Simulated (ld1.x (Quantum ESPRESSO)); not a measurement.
berkelium (Bk): one change to a TM potential, before and after

- Element: berkelium (Bk)
- Generator: ld1.x (Quantum ESPRESSO) 7.5
- Type: norm-conserving Troullier–Martins (Kleinman–Bylander form)
- Functional: PBE
- Relativity: scalar-relativistic
- Frozen core: [Rn]
- Valence charge: 11
- Reference configuration: 5f9 6d0 7s2 7p0
- Partial waves: 7s (bound): rc 2.65 bohr; 7p (bound, empty): rc 3.10 bohr; 6d (bound, empty): rc 4.20 bohr; 5f (bound): rc 1.35 bohr
- Local potential: the f channel
- Core correction: Bessel-smoothed model core inside 0.70 bohr

Change: wave 7s (bound): rc 2.65 bohr becomes 7s (bound): rc 3.04 bohr.

Cutoffs: the cutoffs (Ry, on a coarse ladder) from which the occupation-weighted sum of valence levels, in a spherical-Bessel basis at the reference potential, stays within 10 and 1 mRy of its value at 400 Ry; they do not see the model core or the augmentation charge, which bear on the density cutoff. Errors are all-electron minus pseudo energies relative to the spin-unpolarised reference configuration.

Question: How do hardness, ghosts and transferability respond?

Answer: The potential gets neither clearly harder nor softer (140 Ry and 160 Ry → 140 Ry and 160 Ry); both files keep a bound ghost (d, p, s); of the 7 tests that both files solve, the error grows in 2 and shrinks in 0 by more than 15 % and 0.3 meV (median size 20.0 → 25.5 meV).

```tsv
quantity	base	changed
cutoff, loose	140 Ry	140 Ry
cutoff, tight	160 Ry	160 Ry
loose cutoff by channel (10 mRy a level)	s 8 Ry, f 120 Ry	s 6 Ry, f 120 Ry
bound ghosts	s, p, d	s, p, d
error for 5f9 6d0 7s1 7p0, meV [ΔE 6.52 eV]	-14	-14
error for 5f9 6d0 7s0 7p0, meV [ΔE 18.70 eV]	-86	-89
error for 5f8 6d0 7s0 7p0, meV [ΔE 43.31 eV]	-898	-842
error for 5f9 6d0 7s0 7p1, meV [ΔE 10.72 eV]	-52	-56
error for 5f9 6d0.5 7s1.5 7p0, meV [ΔE 1.52 eV]	-1.8	-2.2
error for 5f9 6d0 7s1 7p1, meV [ΔE 3.19 eV]	-11	-12
error for 5f9 6d1 7s0 7p0, meV [ΔE 9.29 eV]	-20	-25
s: phases at 4.57 bohr within 0.05 rad from the reference energy up to (Ry; the scan ends near 5)	0.7	0.7
p: phases at 4.57 bohr within 0.05 rad from the reference energy up to (Ry; the scan ends near 5)	n/a	n/a
d: phases at 4.57 bohr within 0.05 rad from the reference energy up to (Ry; the scan ends near 5)	0.8	0.8
f: phases at 4.57 bohr within 0.05 rad from the reference energy up to (Ry; the scan ends near 5)	2.6	2.6
```

Base: These tests converged, but a pseudo level misses the all-electron one widely, so the file describes the atom poorly there or has found another state: 5f8 6d0 7s0 7p0: empty 6d by 2.8 eV (a node warning on the way). Changed file: These tests converged, but a pseudo level misses the all-electron one widely, so the file describes the atom poorly there or has found another state: 5f8 6d0 7s0 7p0: empty 6d by 2.7 eV (a node warning on the way). A true bound ghost makes a file unfit for plane-wave use even where its test errors are small: the radial tests pick states by their node count and pass the ghost by.

Time and hardware: of two timed runs behind this, the shorter took 2.6 s of wall time and the longer 3.9 s, on one thread (processor not recorded).
